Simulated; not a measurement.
Reaction (cleavage of the Si–In bond): `[F][InH][SiH3]` + `C[S][Mg][OH]` → `C[S][Mg][O][SiH3]` + `[F][InH2]`

Gas-phase electronic energies from the program, PBE0-D4/def2-TZVP geometries. CBS: MP2 limit from def2 TZ/QZ plus the TZ coupled-cluster correction, frozen cores. DFT in def2-TZVPP. HSE06 is defined as in plane-wave codes. Elements past krypton have def2 core potentials. For In, Mg outer-core shells are correlated without core-valence functions, which leaves a few kJ/mol of doubt a bond. Each species was taken in one conformer, which may not be the lowest.

Is it downhill or uphill in electronic energy at CCSD(T)/CBS, and by how much? (Best estimate.)

The calculation gave: Downhill: ΔE = -0.91 eV.

What do these levels give: r2SCANh-D4, r2SCAN0-D4, ωB97M-V, revPBE, r2SCAN, PBE0, r2SCAN0, HSE06, SCS-MP2/def2-TZVPP, CCSD/def2-TZVPP, MP2/def2-QZVPP, MP2/CBS(def2)? (Best estimate.)

The program gave: r2SCANh-D4 -0.87, r2SCAN0-D4 -0.89, ωB97M-V -0.90, revPBE -0.67, r2SCAN -0.86, PBE0 -0.76, r2SCAN0 -0.89, HSE06 -0.76, SCS-MP2/def2-TZVPP -1.00, CCSD/def2-TZVPP -0.95, MP2/def2-QZVPP -0.93, MP2/CBS(def2) -0.91 eV.

Largest T1 diagnostic among the species: 0.016.

In def2-TZVPP, CCSD(T) changes the Hartree–Fock value by +0.23 eV (the triples alone add +0.02 eV) and MP2 changes it by +0.22 eV. From PBE to PBE0 (25 % exact exchange), in def2-TZVPP and without D4, ΔE moves by −0.09 eV.

Wall times of runs on species here (4 to 11 atoms): PBE0-D4/def2-TZVPP single point (4 runs), 0.9 to 6 s each on 2 threads; PBE0-D4/def2-TZVP vibrational analysis (4 runs), 18 to 98 s each on 2 threads, plus one NVIDIA H100 GPU for one of the runs. The processor was AMD EPYC 7R13 (where recorded). Some hosts and some GPUs were shared, and the program was a development build.
